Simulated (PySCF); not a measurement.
Isomers of C6H10FO (doublet state), one GFN2-xTB conformer each. Single-point energies are computed at B3LYP/pcH-1 (PySCF, gas phase, no added dispersion term), electronic only. GFN2-xTB treats the open shell by occupation alone, and not every SCF solution was tested for stability.

```
                  SMILES  GFN2-xTB relative energy (kJ/mol)
     CO[C@@H](F)[C]1CCC1                               20.5
CO[C@H](F)[C@@H]1[CH]CC1                               37.3
          CO[C](F)C1CCC1                                0.0
  CC[C@@H]1[CH]O[C@H]1CF                               32.0
```

Conformers: `[CH3:1][O:2][C@@H:3]([F:4])[C:5]1[CH2:6][CH2:7][CH2:8]1` (doublet state) with C1–O2–C3–F4 65°, O2–C3–C5–C6 161°; `[CH3:1][O:2][C@H:3]([F:4])[C@@H:5]1[CH:6][CH2:7][CH2:8]1` (doublet state) with C1–O2–C3–F4 -68°, O2–C3–C5–C6 -76°; `[CH3:1][O:2][C:3]([F:4])[CH:5]1[CH2:6][CH2:7][CH2:8]1` (doublet state) with C1–O2–C3–F4 -29°, O2–C3–C5–C6 -160°, C3–C5–C6–C7 -135°, C5–C6–C7–C8 13°, C6–C7–C8–C5 -13°, C3–C5–C8–C7 133°; `[CH3:1][CH2:2][C@@H:3]1[CH:4][O:5][C@H:6]1[CH2:7][F:8]` (doublet state) with C1–C2–C3–C4 171°, O5–C6–C7–F8 -178°.

Q: What does B3LYP/pcH-1 give for the same structures?

A: 
```json
{"SMILES": "CO[C](F)C1CCC1", "B3LYP/pcH-1 E (Eh)": "-409.66089", "B3LYP/pcH-1 (kJ/mol)": "0.0", "GFN2-xTB (kJ/mol)": "0.0", "point group": "C1"}
{"SMILES": "CO[C@@H](F)[C]1CCC1", "B3LYP/pcH-1 E (Eh)": "-409.65906", "B3LYP/pcH-1 (kJ/mol)": "4.8", "GFN2-xTB (kJ/mol)": "20.5", "point group": "C1"}
{"SMILES": "CC[C@@H]1[CH]O[C@H]1CF", "B3LYP/pcH-1 E (Eh)": "-409.65616", "B3LYP/pcH-1 (kJ/mol)": "12.4", "GFN2-xTB (kJ/mol)": "32.0", "point group": "C1"}
{"SMILES": "CO[C@H](F)[C@@H]1[CH]CC1", "B3LYP/pcH-1 E (Eh)": "-409.65570", "B3LYP/pcH-1 (kJ/mol)": "13.6", "GFN2-xTB (kJ/mol)": "37.3", "point group": "C1"}
```

Both levels put the same isomer lowest; measured from each level's own lowest isomer, the values differ by up to 23.7 kJ/mol (CO[C@H](F)[C@@H]1[CH]CC1: 37.3 against 13.6). Neighbours under 21 kJ/mol apart (CO[C](F)C1CCC1 and CO[C@@H](F)[C]1CCC1; CO[C@@H](F)[C]1CCC1 and CC[C@@H]1[CH]O[C@H]1CF; CC[C@@H]1[CH]O[C@H]1CF and CO[C@H](F)[C@@H]1[CH]CC1) can change places with a better method, another conformer or zero-point energy.

Q: As an exercise, what shares would exp(−E/RT) give at 500 K from these electronic energies alone (no entropy, no degeneracies)?

A: RT = 4.157 kJ/mol: CO[C](F)C1CCC1 71.3 %, CO[C@@H](F)[C]1CCC1 22.5 %, CC[C@@H]1[CH]O[C@H]1CF 3.6 %, CO[C@H](F)[C@@H]1[CH]CC1 2.7 %.

Time and hardware: 4 timed runs behind this (inputs of 18 atoms) took 75 s to 3.2 min of wall time each, on one thread of various Arm Neoverse and Intel Xeon processors (where recorded). Some hosts were shared with other jobs, which can slow a run.
